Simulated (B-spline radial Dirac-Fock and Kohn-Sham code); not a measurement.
**Cm⁶⁺: input and output of one calculation**

ΔSCF core binding energies without Breit or QED terms, calculated with an atomic code on a B-spline grid. Keys: rel is the Hamiltonian (dirac, or spin-free x2c and nr, where L3 and M5 stand for the whole 2p and 3d shells), method is hf or an exchange,correlation pair (spin-unpolarised, also for the hole states), nuc the nuclear model, radius_factor scales its radius, rmax is the box in bohr, h the logarithmic mesh step, order the B-spline order, points the quadrature points per cell, c_factor scales the speed of light, and damp, ndamp, maxit and tol steer the iteration. The run stops when the commutator error falls below 10·tol·max(1, Z/10), or the numerical noise floor, and the energy has settled to about 1e-8 Ha; the virial ratio is −V/T.

Input (task.json):

```json
{"items": [{"Z": 96, "q": 6, "cfg": [[1, 0, 2], [2, 0, 2], [2, 1, 6], [3, 0, 2], [3, 1, 6], [3, 2, 10], [4, 0, 2], [4, 1, 6], [4, 2, 10], [4, 3, 14], [5, 0, 2], [5, 1, 6], [5, 2, 10], [5, 3, 4], [6, 0, 2], [6, 1, 6]], "A": 247, "rrms": 5.8153, "do": "settings", "holes": ["K", "L3", "M5"],
  "settings": [{"rel": "dirac", "method": "hf", "nuc": "fermi", "radius_factor": 1.0, "rmax": 45.0, "h": 0.3, "order": 8, "points": 10, "c_factor": 1.0, "maxit": 60, "damp": 0.0, "ndamp": 3, "tol": 1e-08}]}]}
```

Command: `python xray2_run.py task.json out`

Ground-state iterations:

```
iter   energy (Ha)        error
   1   -31299.96732666  4.35e+00
   2   -31314.33620976  5.09e-01
   3   -31316.26975776  2.67e-01
   4   -31316.96886671  2.19e-01
   5   -31317.24975071  1.66e-01
   6   -31317.51312396  3.45e-03
   7   -31317.51325591  7.36e-04
   8   -31317.51326230  4.43e-05
   9   -31317.51326232  7.31e-06
  10   -31317.51326232  2.86e-07
```

The ground state converged in 10 iterations, with total energy -31317.51326 Ha, virial ratio 1.79870 and highest orbital energy -88.26 eV. ΔSCF binding energies: K (1s) 129178.2 eV, L3 (2p3/2) 19131.1 eV, M5 (3d5/2) 4113.8 eV.
